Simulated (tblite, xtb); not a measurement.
C$_{7}$H$_{8}$CuN, charge +1, doublet, at the geometry of the source list (GFN-xTB shapes and energies of metal compounds can be far from the true ones) (the multiplicity is a formal guess). Base run: GFN1-xTB (xtb).

Here is a job for xtb.
```
$ xtb mol.xyz --gfn 1 --chrg 1 --uhf 1 --json

# file mol.xyz
17

Cu    -0.15700000    -0.05940000    -0.22970000
C     -2.08770000    -0.64720000    -0.99490000
C     -1.12710000    -1.60180000    -1.39060000
C     -0.17370000    -0.95050000    -2.20060000
C     -0.54490000     0.40630000    -2.30600000
C     -1.72780000     0.59380000    -1.56120000
H     -2.98270000    -0.84810000    -0.42900000
H     -1.16110000    -2.65790000    -1.17820000
H      0.64870000    -1.42200000    -2.71350000
H     -0.05480000     1.14980000    -2.91310000
H     -2.29980000     1.50530000    -1.50130000
C      2.20380000     0.85620000     3.28850000
N      1.44550000     0.56290000     2.16050000
C      0.81160000     0.31330000     1.21620000
H      2.13080000     1.92260000     3.50960000
H      3.24720000     0.59390000     3.10520000
H      1.82920000     0.28290000     4.13840000
```

Programs used: tblite, xtb; a row that names a program was run with it.

The base run was repeated with changes; each row names its change, and settings that it needs were set with it.

| change | ΔE vs base (kJ/mol) | G_solv (kcal/mol) | SCF cycles |
|---|---|---|---|
| base | 0.00 | - | 10 |
| program = tblite; method = gfn1; option = --grad | 0.01 | - | - |
| etemp = 1000 | -8.10 | - | 10 |
| alpb = cs2 | -140.6 | -33.70 | 10 |
| alpb = acetone | -191.7 | -46.22 | 10 |
| program = tblite; method = gfn1; option = (--etemp, 2000) | -20.67 | - | - |
| program = tblite; method = gfn1; option = (--efield, 0,0,0.1) | -6.51 | - | - |
| acc = 1000 | 0.00 | - | 6 |
| gbsa = methanol | -201.7 | -48.55 | 10 |

ALPB and GBSA are two models with their own fitted parameters for each solvent, which aren't always the measured dielectric constant.
